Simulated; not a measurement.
Pa62+, 29 electrons, occupied as [Ar] 3d10 4s1.

Method: Dirac Kohn-Sham, PBE, spin-unpolarised, spherical densities, point nucleus; computed with a radial shooting solver on a logarithmic mesh with Libxc functionals.

Energy parts (hartree):
| part | energy |
|---|---|
| total | -23970.0715 |
| kinetic | 29826.4291 |
| electron-nucleus | -57207.7613 |
| Hartree | 3730.9607 |
| exchange-correlation | -319.7000 |

Orbitals (lengths in bohr, moments of r in powers of bohr; r(max) is where P^2 peaks):
orbital,occ.,eigenvalue (hartree),<r^2>,r(max),<1/r>
1s1/2,2,-4288.537,0.0002694,0.008270,120.7
2s1/2,2,-910.9920,0.003960,0.04926,30.49
2p1/2,2,-883.8206,0.002734,0.03526,30.37
2p3/2,4,-749.7223,0.003888,0.04403,22.56
3s1/2,2,-326.1125,0.02470,0.1377,11.34
3p1/2,2,-314.2349,0.02212,0.1274,11.23
3p3/2,4,-281.9413,0.02759,0.1442,9.169
3d3/2,4,-263.9017,0.02051,0.1105,9.044
3d5/2,6,-257.1791,0.02194,0.1150,8.624
4s1/2,1,-162.9644,0.09377,0.2876,5.557

The highest occupied level is 4s1/2 at -4434.5 eV. For comparison, the ionisation energy in NIST's Atomic Spectra Database is 4454 eV (semi-empirical). In exact Kohn-Sham theory the highest level is minus the ionisation energy, but local and semilocal functionals leave it too shallow, through self-interaction and a potential that decays too fast; potentials with the right tail come closer.

Beside tabulated values, note that spin-unpolarised runs miss the spin-polarisation part of the exchange energy of open shells.

Time and hardware: the calculation behind this took 0.09 s (wall time) on one thread (processor not recorded).
